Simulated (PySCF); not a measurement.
This PySCF input asks for the NMR shieldings of SMILES FC(CBCB(F)Br)(F)F, C₃H₅B₂BrF₄; the geometry comes from GFN2-xTB.

```python
import basis_set_exchange as bse
import numpy as np
from pyscf import gto, dft
from pyscf.prop import nmr

atoms = """
F     3.131901   -0.122117    1.426785
B     2.420239    0.191508    0.368750
Br    2.488091    1.984462   -0.178833
C     1.526178   -0.880366   -0.370342
B     0.060644   -0.753928    0.192860
C    -0.956125    0.213071   -0.540640
C    -2.208073    0.505894    0.253546
F    -1.940960    1.083921    1.436436
F    -2.919710   -0.600746    0.523324
F    -3.044488    1.338824   -0.390318
H     1.547657   -0.690377   -1.444471
H     1.929594   -1.873442   -0.172643
H    -0.254217   -1.330605    1.158937
H    -0.504925    1.175477   -0.799661
H    -1.280220   -0.233586   -1.485642
"""
names = dict.fromkeys(["F", "B", "Br", "C", "H"], "pcSseg-1")
basis = {el: gto.basis.parse(bse.get_basis(n, elements=[el], fmt="nwchem")) for el, n in names.items()}
mol = gto.M(atom=atoms, basis=basis, charge=0, verbose=0)
mf = dft.RKS(mol, xc="PBE0")
mf.grids.level = 2
mf.grids.alignment = dft.numint.BLKSIZE   # the property module wants whole blocks of grid points
mf.conv_tol = 1e-9
mf.kernel()

calc = nmr.RKS(mf)   # GIAO
C = mf.mo_coeff
Co = C[:, mf.mo_occ > 0]
resp = mf.gen_response(singlet=True, hermi=2)
def vind(x):   # induced exchange potential for any number of trial vectors
    d = np.einsum("pi,xij,qj->xpq", C, 2 * x.reshape(-1, C.shape[1], Co.shape[1]), Co, optimize=True)
    return np.einsum("xpq,pi,qj->xij", resp(d - d.transpose(0, 2, 1)), C, Co, optimize=True).ravel()
mo1, _ = nmr.rhf.solve_mo1(calc, with_cphf=vind)
sigma = calc.kernel(mo1)
for i, s in enumerate(sigma):   # ppm
    print("%2d %-2s %9.2f" % (i, mol.atom_pure_symbol(i), np.trace(s) / 3))
```

Question: Give the expected output.

Answer: 
```
 0 F     160.08
 1 B      51.80
 2 Br   2231.05
 3 C     143.77
 4 B      15.06
 5 C     145.46
 6 C      50.03
 7 F     248.97
 8 F     252.56
 9 F     245.26
10 H      29.18
11 H      28.94
12 H      23.84
13 H      28.67
14 H      29.57
```

These numbers come from an equivalent density-fitted implementation of the same equations, which agrees with the script to about 0.01 ppm for H and up to a few tenths of a ppm for heavy atoms, so last digits may differ.

Relativistic effects, spin–orbit coupling among them, are left out; they matter for Br and for the light atoms bonded to it.

Size and cost of the density-fitted run: 219 basis functions, 84 s wall time on 1 thread of an Arm Neoverse N1, shared host; peak memory 0.91 GiB.
